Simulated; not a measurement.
Reactions of `B1COCS1`.

Computed with an electronic-structure code on PBE0-D4/def2-TZVP structures; ΔE is electronic, products minus reactants. CCSD(T)/CBS is the MP2 limit (def2-TZVPP, def2-QZVPP) plus CCSD(T) − MP2 in def2-TZVPP, frozen cores. This one scheme is used for every species, atoms too. DFT in def2-TZVPP. No spin–orbit coupling; open shells (•) take unrestricted orbitals. Spin–orbit coupling would lower the free atoms: a little for B, C, O, S. Each species was taken in one conformer, which may not be the lowest.

```tsv
reaction	B2PLYP (kJ/mol)	CCSD(T)/CBS(def2) (kJ/mol)
`B1COCS1` → `C=CSBO`	-115	-111
`B1COCS1` → `OC1CBS1`	15	10
`B1COCS1` → `BCC(O)=S`	105	111
`B1COCS1` → B• + 2 C• + 5 H• + O• + S•	3875	3906
```

Largest T1 diagnostic: 0.016, for `BCC(O)=S`.

Wall-clock times of runs on species here: CCSD(T)/def2-TZVPP single point (4 runs), 83 s to 1.9 min each. They ran on 4 threads of Arm Neoverse V1 or Arm Neoverse V2. Shared hosts; development build.
